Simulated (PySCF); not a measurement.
From a computed spectrum to the compound

A species of 9 atoms with charge -1 has these harmonic modes (PBE0, small Gaussian bases with core potentials, PySCF 2.14.0):

| cm⁻¹ | km/mol | symmetry |
| --- | --- | --- |
| 50 | 0.0 | e |
| 50 | 0.0 | e |
| 61 | 19.4 | t2 |
| 61 | 19.4 | t2 |
| 61 | 19.4 | t2 |
| 166 | 0.0 | t1 |
| 166 | 0.0 | t1 |
| 166 | 0.0 | t1 |
| 207 | 1.5 | t2 |
| 207 | 1.5 | t2 |
| 207 | 1.5 | t2 |
| 213 | 0.0 | e |
| 213 | 0.0 | e |
| 322 | 0.0 | a1 |
| 358 | 139.3 | t2 |
| 358 | 139.3 | t2 |
| 358 | 139.3 | t2 |
| 2282 | 40.6 | t2 |
| 2282 | 40.6 | t2 |
| 2282 | 40.6 | t2 |
| 2283 | 0.0 | a1 |

Which species is it, and in which structure?

[Y(CN)4]− (singlet):
```xyz
9

Y     0.0000    0.0000    0.0000
C     1.3763    1.3763    1.3763
N     2.0501    2.0501    2.0501
C    -1.3763   -1.3763    1.3763
N    -2.0501   -2.0501    2.0501
C     1.3763   -1.3763   -1.3763
N     2.0501   -2.0501   -2.0501
C    -1.3763    1.3763   -1.3763
N    -2.0501    2.0501   -2.0501
```
Ideal gas at 298.15 K and 1 bar: S = 472.6 J/(mol K), Cp = 162.9 J/(mol K), H − H(0 K) = 36.5 kJ/mol (rigid rotor, harmonic modes, spin degeneracy alone; the modes under 60 cm⁻¹ make these uncertain). 
 The answer isn't unique; the calculation gave this one.

Time and hardware: the PySCF run behind this (9 atoms in its input) took 93 s (wall time) on 4 threads of AMD EPYC (Zen 3). The host was shared with other jobs, which can slow a run.
